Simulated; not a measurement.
A nudged elastic band was laid between two geometries of C2H10FNSi2 (16 atoms, charge 0, multiplicity 1).

The calculation used RKS PBE0-D4/6-31G*.

- movable images: 7
- climbing image: yes
- spring: 5.0 eV/Å²
- optimiser: quadratic models (default)
- start path: IDPP
- force threshold: 0.03 eV/Å
- iteration limit: 37
- end points: relaxed

Image 0:

```xyz
16
Properties=species:S:1:pos:R:3
C 0.771 -2.037 -0.423
C 1.052 -0.559 -0.576
F 1.523 -0.322 -1.883
Si -0.464 0.577 -0.381
N 0.104 2.161 -0.802
Si -1.257 0.616 1.819
H -0.038 -2.358 -1.087
H 1.665 -2.625 -0.662
H 0.479 -2.267 0.608
H 1.854 -0.249 0.106
H -1.523 -0.009 -1.270
H 0.644 2.224 -1.657
H -0.513 2.957 -0.713
H -0.148 0.872 2.785
H -2.283 1.686 2.004
H -1.888 -0.689 2.177
```

Image 8:

```xyz
16
Properties=species:S:1:pos:R:3
C 0.575 -2.078 -0.377
C 1.032 -0.649 -0.572
F 1.552 -0.518 -1.872
Si -0.369 0.646 -0.439
N 0.081 2.279 -0.813
Si -1.292 0.638 1.715
H -0.258 -2.322 -1.045
H 1.394 -2.776 -0.588
H 0.246 -2.242 0.655
H 1.855 -0.420 0.122
H -1.378 0.227 -1.454
H 0.371 2.480 -1.762
H 0.647 2.798 -0.156
H -0.337 1.242 2.693
H -2.558 1.423 1.766
H -1.583 -0.752 2.172
```

(1) Which bonds break or form, and what moves?

(2) Give the energies along the band, and the barrier.

(3) What is the geometry of the highest image?

(4) What are the harmonic wavenumbers there?

The band took 6 iterations and about 11 core-minutes.

Results:

(1) No bond is made or broken. The height of N5 over the plane of its neighbours goes from 0.26 to -0.25 Å.

(2) It converged. The highest image is number 4 of 0 to 8, 0.8 kcal/mol above the first end and 0.7 kcal/mol above the last; the last end lies 0.1 kcal/mol above the first. A vibrational analysis at the climbing image gives one clearly imaginary mode, 287i cm⁻¹: a first-order saddle point.

```tsv
image	path coordinate (Å)	energy (kcal/mol)	height of N5 over the plane of its neighbours (Å)
0	0.00	0.0	0.26
1	0.25	0.0	0.25
2	0.50	0.2	0.24
3	0.75	0.5	0.18
4	1.00	0.8	-0.01
5	1.22	0.5	-0.18
6	1.45	0.3	-0.24
7	1.68	0.1	-0.25
8	1.90	0.1	-0.25
```

(3) 
```xyz
16
Properties=species:S:1:pos:R:3
C 0.684 -2.072 -0.359
C 1.056 -0.621 -0.571
F 1.550 -0.473 -1.883
Si -0.403 0.600 -0.446
N 0.083 2.195 -0.875
Si -1.281 0.641 1.724
H -0.145 -2.367 -1.010
H 1.538 -2.724 -0.576
H 0.380 -2.243 0.681
H 1.872 -0.332 0.106
H -1.432 0.040 -1.380
H 0.523 2.404 -1.758
H -0.011 2.997 -0.274
H -0.256 1.088 2.715
H -2.446 1.567 1.829
H -1.734 -0.723 2.122
```

(4) 287i, 42, 52, 89, 135, 168, 209, 233, 280, 305, 418, 438, 502, 517, 677, 720, 824, 864, 876, 902, 921, 938, 946, 1011, 1097, 1156, 1298, 1359, 1434, 1506, 1530, 1616, 2203, 2235, 2247, 2251, 3064, 3070, 3151, 3154, 3644, 3755 cm⁻¹.

The run took 5.6 min on 2 threads of Intel(R) Xeon(R) Platinum 8259CL CPU @ 2.50GHz (Skylake/Cascade Lake), on a shared host, peak memory 0.35 GiB.
